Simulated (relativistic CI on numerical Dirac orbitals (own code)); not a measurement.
**One change at a time: Mc LXXXVII**

Base calculation: Dirac-Coulomb-Breit CI, separate exchange-only KLI orbitals for each configuration, model QED, unscaled Slater integrals.

Configuration list (outside the closed core [Ar]): 3d¹⁰4s, 3d¹⁰4p, 3d¹⁰4d, 3d¹⁰4f, 3d¹⁰5s, 3d¹⁰5p, 3d⁹4s², 3d¹⁰5d, 3d¹⁰5f, 3d⁹4p², 3d⁸4s4p², 3d¹⁰5g, 3d⁹4s4p, 3d⁹4p4d, 3d¹⁰6s, 3d⁸4s4d², 3d⁹4p4f, 3d¹⁰6p, 3d⁸4s4f², 3d¹⁰6d, 3d⁹4d², 3d¹⁰6f, 3d⁹4s4d, 3d⁹4d4f, 3d¹⁰7s, 3d⁹4s4f, 3d⁹4f², 3d¹⁰8s, 3d⁸4s²4p, 3d⁸4s²4d, 3d⁹4s5s, 3d⁸4s²4f, 3d⁹4s5p, 3d⁸4s4p4d, 3d⁹4s5d, 3d⁸4s4p4f. Levels of other configurations are missing.

The lowest level and the first level of each name with at least 55 % of one term (blank where a level has no safe partner in the second run):

| Level | Base (eV) | Shift (eV) |
| --- | --- | --- |
| 3d¹⁰4s ²S1/2 | 0.00 | 0.00 |
| 3d¹⁰4p ²P°1/2 | 216.32 | -2.06 |
| 3d¹⁰4p ²P°3/2 | 1367.33 | -2.62 |
| 3d¹⁰4d ²D3/2 | 1664.75 | -2.66 |
| 3d¹⁰4d ²D5/2 | 1865.42 | -2.86 |
| 3d¹⁰4f ²F°5/2 | 2163.92 | -3.05 |
| 3d¹⁰4f ²F°7/2 | 2229.06 | -3.14 |
| 3d¹⁰5s ²S1/2 | 3557.03 | -3.41 |
| 3d¹⁰5p ²P°1/2 | 3661.75 | -3.53 |
| 3d⁹4s² ²D5/2 | 4074.95 | +0.46 |
| 3d¹⁰5p ²P°3/2 | 4210.68 | -3.33 |
| 3d¹⁰5d ²D3/2 | 4355.45 | -3.38 |
| 3d¹⁰5d ²D5/2 | 4455.04 | -3.43 |
| 3d¹⁰5f ²F°5/2 | 4589.69 | -3.54 |

At this charge energies of transitions that change n are usually good to better than 1 %, and those within a shell (Δn = 0) to a few per cent.

One thing was changed in a second run, which moved the levels as shown. Which?
A. Breit term removed
B. one mean potential for all configurations
C. QED terms removed
D. configuration mixing switched off

D. Configuration mixing switched off. Without mixing, levels that were pushed by configurations of the same parity and J return to their single-configuration places.

LS names give the leading component of a level, which can be under half, so a name can repeat, a term be missing and a line seem to break the LS rules.

Of two timed runs behind this, the shorter took 5.7 s of wall time and the longer 5.9 s, on one thread (processor not recorded).
